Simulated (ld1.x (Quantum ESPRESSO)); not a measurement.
**LDA (PZ) RRKJ dataset for neodymium, scalar-relativistic all-electron reference.**

| Property | Result |
| --- | --- |
| Element | neodymium (Nd) |
| Generator | ld1.x (Quantum ESPRESSO) 7.5 |
| Type | norm-conserving RRKJ (Kleinman–Bylander form) |
| Functional | LDA (PZ) |
| Relativity | scalar-relativistic |
| Frozen core | [Kr] 4d10 |
| Valence charge | 14 |
| Reference configuration | 4f4 5s2 5p6 5d0 6s2 6p0 |
| Partial waves | 5s (bound): rc 2.25 bohr; 5p (bound): rc 2.70 bohr; 4f (bound): rc 1.55 bohr; 5d (bound, empty): rc 3.00 bohr |
| Local potential | the d channel |
| Core correction | none |

Occupied shells without a wave of their own: 6s. They enter only through the test configuration that unscreens the potential.

**Question.** Does this generation succeed?

**Answer.** No. ld1.x (Quantum ESPRESSO) 7.5 stopped with "run_pseudo: Errors in PS-KS equation": the pseudo-atom solver did not find the valence states with the expected number of nodes, which is the usual sign of a ghost state. Before that it printed "Warning: n=2, l=0 expected 1 nodes, found 2".

Time and hardware: the run behind this lasted 0.54 s of wall time on one thread (processor not recorded).
